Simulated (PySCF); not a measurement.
C2H4OSe, SMILES C1OC[Se]1. Atoms are numbered in the order given.

```xyz
8

C      0.0000     1.1056     0.8501
O      0.0000     0.0000     1.7369
C      0.0000    -1.1056     0.8501
Se     0.0000     0.0000    -0.8203
H      0.9119     1.7353     0.9486
H     -0.9119     1.7353     0.9486
H     -0.9119    -1.7353     0.9486
H      0.9119    -1.7353     0.9486
```
Charge 0, spin multiplicity 1.

Geometry: PBE-D3(BJ)/def2-SVP. This is a generated structure with no PubChem entry under its InChIKey; it may be hypothetical.

Computed with PBE0/def2-TZVP (PySCF).

ESP charges are fitted to the potential on shells at 1.4 to 2.0 van der Waals radii. Atomic charges (e):

```tsv
atom	ESP fit	meta-Löwdin	IAO
C1	0.05	-0.05	-0.12
O2	-0.32	-0.38	-0.40
C3	0.05	-0.05	-0.12
Se4	-0.18	0.01	0.05
H5	0.10	0.12	0.15
H6	0.10	0.12	0.15
H7	0.10	0.12	0.15
H8	0.10	0.12	0.15
```

Computed Mayer and Wiberg (Löwdin basis) orders of the bonds:
```tsv
bond	Mayer	Wiberg
C1–O2	1.01	1.49
O2–C3	1.01	1.49
C1–Se4	1.05	1.33
C3–Se4	1.05	1.33
C1–H5	0.94	0.92
C1–H6	0.94	0.92
C3–H7	0.94	0.92
C3–H8	0.94	0.92
```
